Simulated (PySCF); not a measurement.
Al2(mu-OH)2(H)4 (Al2H6O2), SMILES [OH][AlH2].[OH][AlH2] (of the two monomers; the molecule is their bridged dimer), neutral, multiplicity 1.

Geometry optimised at TPSSh-D3(BJ)/def2-SVP. A frequency run showed that this geometry is not a minimum. The isomer is the one that the SMILES or the coordinates give; other isomers of the formula were not compared.

Level of theory: PySCF with M06-2X/def2-TZVP.

Symmetry labels are those of the subgroup D2h that the program uses (full group D2h).

**Question.** List the valence orbital energies around the gap with their symmetry. (Estimate from the structure and the level; the computed values follow.)

**Answer.** 
```tsv
orbital	symmetry	energy (eV)
HOMO−7	B1u	-15.21
HOMO−6	B3g	-13.76
HOMO−5	B3u	-13.26
HOMO−4	B1g	-12.13
HOMO−3	Ag	-11.41
HOMO−2	B1u	-10.53
HOMO−1	B2g	-9.21
HOMO	B3u	-8.89
LUMO	B2u	-0.01
LUMO+1	Ag	0.90
LUMO+2	B3g	1.15
LUMO+3	Ag	1.69
```
